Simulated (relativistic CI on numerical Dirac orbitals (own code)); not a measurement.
## Electric-dipole lines of Mt XII

Method of calculation: Dirac-Coulomb-Breit CI, KLI orbitals optimised for each configuration, a model potential for QED, unscaled Slater integrals (own radial code, finite nucleus).

Configuration list (outside the closed core [Xe] 4f14): 5d10 5f12 6s2 6p6, 5d10 5f14 6s2 6p4, 5d10 5f13 6s2 6p5, 5d10 5f12 6s2 6p5 6d, 5d10 5f14 6s 6p5, 5d10 5f14 6p6, 5d10 5f13 6s2 6p4 6d, 5d10 5f13 6s 6p6, 5d10 5f10 6s2 6p6 6d2, 5d10 5f13 6s2 6p4 7s, 5d10 5f11 6s2 6p6 6d, 5d10 5f12 6s 6p6 6d, 5d10 5f12 6s2 6p5 7s, 5d10 5f11 6s2 6p6 5g, 5d10 5f13 6s2 6p4 7p, 5d10 5f13 6s 6p5 6d, 5d10 5f11 6s2 6p6 7s, 5d10 5f12 6s2 6p5 6g, 5d10 5f13 6s 6p5 7s, 5d10 5f13 6s2 6p4 5g, 5d10 5f12 6s 6p6 6f, 5d9 5f13 6s2 6p6, 5d10 5f13 6s 6p5 7p, 5d10 5f13 6s2 6p4 6g, 5d10 5f13 6s 6p5 6f, 5d10 5f13 6p6 6d, 5d10 5f12 6s2 6p5 8s, 5d9 5f14 6s2 6p5, 5d10 5f12 6s 6p6 7s, 5d10 5f11 6s2 6p6 8s, 5d10 5f13 6p6 7s, 5d8 5f14 6s2 6p6, 5d10 5f13 6p6 7p, 5d10 5f11 6s2 6p6 9s, 5d9 5f14 6s 6p6, 5d10 5f13 6p6 5g. Levels of other configurations are missing.

| λ vac (Å) | Lower | Upper | A (s⁻¹) | E lower (cm⁻¹) | E upper (cm⁻¹) |
| --- | --- | --- | --- | --- | --- |
| 152.56 | 5d10 5f14 6s2 6p4 3P_2 [1] | 5d10 5f14 6s 6p5 1P°_1 [163] | 1.75e+11 | 0 | 655486 |
| 160.51 | 5d10 5f14 6s2 6p4 3P_2 [1] | 5d10 5f14 6s 6p5 3P°_2 [132] | 1.50e+11 | 0 | 623001 |
| 165.24 | 5d10 5f13 6s2 6p5 3F_4 [3] | 5d10 5f12 6s2 6p5 6d 3G°_5 [362] | 3.55e+10 | 122453 | 727637 |
| 166.39 | 5d10 5f13 6s2 6p5 3G_5 [5] | 5d10 5f12 6s2 6p5 6d 3G°_5 [362] | 7.53e+10 | 126636 | 727637 |
| 167.49 | 5d10 5f13 6s2 6p5 3G_5 [5] | 5d10 5f12 6s2 6p5 6d 3H°_6 [346] | 7.46e+10 | 126636 | 723689 |
| 167.68 | 5d10 5f13 6s2 6p5 3G_5 [5] | 5d10 5f12 6s2 6p5 6d 3G°_5 [341] | 5.59e+10 | 126636 | 722992 |
| 169.71 | 5d10 5f14 6s2 6p4 3P_2 [1] | 5d10 5f13 6s2 6p4 6d 3D°_3 [118] | 4.44e+10 | 0 | 589223 |
| 170.06 | 5d10 5f13 6s2 6p5 3F_4 [3] | 5d10 5f12 6s2 6p5 6d 3G°_5 [294] | 3.21e+10 | 122453 | 710484 |
| 178.56 | 5d10 5f13 6s2 6p5 3G_5 [5] | 5d10 5f13 6s2 6p4 7s 3G°_5 [223] | 3.71e+10 | 126636 | 686663 |
| 179.37 | 5d10 5f14 6s2 6p4 3P_2 [1] | 5d10 5f13 6s2 6p4 6d 3D°_3 [88] | 3.90e+10 | 0 | 557498 |
| 210.49 | 5d10 5f13 6s2 6p5 1F_3 [4] | 5d10 5f13 6s2 6p4 6d 1F°_3 [122] | 5.13e+10 | 122786 | 597870 |
| 212.56 | 5d10 5f13 6s2 6p5 3F_4 [3] | 5d10 5f13 6s2 6p4 6d 3G°_5 [121] | 4.47e+10 | 122453 | 592901 |
| 214.24 | 5d10 5f13 6s2 6p5 3F_4 [3] | 5d10 5f13 6s2 6p4 6d 3D°_3 [118] | 3.09e+10 | 122453 | 589223 |
| 214.47 | 5d10 5f13 6s2 6p5 3G_5 [5] | 5d10 5f13 6s2 6p4 6d 3G°_5 [121] | 6.44e+10 | 126636 | 592901 |
| 214.55 | 5d10 5f13 6s2 6p5 3F_4 [3] | 5d10 5f13 6s2 6p4 6d 3F°_4 [117] | 4.83e+10 | 122453 | 588551 |
| 214.70 | 5d10 5f13 6s2 6p5 1F_3 [4] | 5d10 5f13 6s2 6p4 6d 3F°_4 [117] | 6.68e+10 | 122786 | 588551 |
| 215.35 | 5d10 5f13 6s2 6p5 3F_2 [8] | 5d10 5f13 6s2 6p4 6d 3G°_3 [136] | 9.38e+10 | 166381 | 630750 |
| 215.71 | 5d10 5f13 6s2 6p5 3F_3 [7] | 5d10 5f13 6s2 6p4 6d 3F°_3 [131] | 3.87e+10 | 158624 | 622207 |
| 216.06 | 5d10 5f13 6s2 6p5 3G_5 [5] | 5d10 5f13 6s2 6p4 6d 3H°_6 [119] | 1.28e+11 | 126636 | 589478 |
| 216.25 | 5d10 5f13 6s2 6p5 3F_4 [3] | 5d10 5f13 6s2 6p4 6d 3G°_5 [114] | 4.38e+10 | 122453 | 584880 |
| 216.78 | 5d10 5f13 6s2 6p5 3G_4 [9] | 5d10 5f13 6s2 6p4 6d 3G°_4 [141] | 7.77e+10 | 174337 | 635636 |
| 216.88 | 5d10 5f13 6s2 6p5 3G_4 [9] | 5d10 5f13 6s2 6p4 6d 3H°_5 [140] | 1.25e+11 | 174337 | 635429 |
| 217.17 | 5d10 5f13 6s2 6p5 3D_1 [10] | 5d10 5f13 6s2 6p4 6d 3F°_2 [143] | 6.50e+10 | 176001 | 636471 |
| 217.24 | 5d10 5f13 6s2 6p5 3D_1 [10] | 5d10 5f13 6s2 6p4 6d 3D°_1 [142] | 1.06e+11 | 176001 | 636317 |
| 217.64 | 5d10 5f13 6s2 6p5 3F_3 [7] | 5d10 5f13 6s2 6p4 6d 3G°_4 [128] | 7.99e+10 | 158624 | 618095 |
| 218.84 | 5d10 5f13 6s2 6p5 3F_4 [3] | 5d10 5f13 6s2 6p4 6d 3F°_4 [107] | 2.38e+10 | 122453 | 579418 |
| 218.90 | 5d10 5f13 6s2 6p5 1D_2 [6] | 5d10 5f13 6s2 6p4 6d 1D°_2 [123] | 9.96e+10 | 141594 | 598430 |
| 219.17 | 5d10 5f13 6s2 6p5 1D_2 [6] | 5d10 5f13 6s2 6p4 6d 1F°_3 [122] | 5.67e+10 | 141594 | 597870 |
| 219.93 | 5d10 5f13 6s2 6p5 1F_3 [4] | 5d10 5f13 6s2 6p4 6d 3D°_2 [105] | 4.00e+10 | 122786 | 577480 |
| 221.61 | 5d10 5f13 6s2 6p5 3F_4 [3] | 5d10 5f13 6s2 6p4 6d 3G°_5 [100] | 1.92e+10 | 122453 | 573701 |

Terms are leading LS components. Brackets give the number of a level in order of energy, since labels repeat. The list gives strong lines, with weight on those to low levels, without lines whose two gauges differ by over a factor of 2.5, among the lowest 400 of 9987 levels, so that lines to higher ones, which can be the strongest, are missing. Levels whose partners in the same complex of configurations lie outside the list can be far off, and so can their lines. Rates are taken at the computed energies, electric ones in the length gauge.

At this charge transitions that keep the count of f electrons are usually good to a few per cent. Terms inside the open d or f shell come out 10 to 20 % too wide with unscaled integrals. Levels and lines within the n = 5 or 6 shells can be off by up to 10 % or somewhat more, and those that change n by about 2 %, since core polarisation is missing. Levels that differ in their count of f electrons can be misplaced by several ten thousand cm⁻¹, since the correlation energy of f electrons is missing or only estimated; rates across such gaps can be off by orders of magnitude. The computed lowest level isn't the tabulated ground level, which NIST ASD gives as 5f12 3H6; for such ions that label comes from theory and may be the wrong one.

LS names give the leading component of a level, which can be under half, so a name can repeat, a term be missing and a line seem to break the LS rules.

The calculation behind this took 47 s of wall time on one thread (processor not recorded).
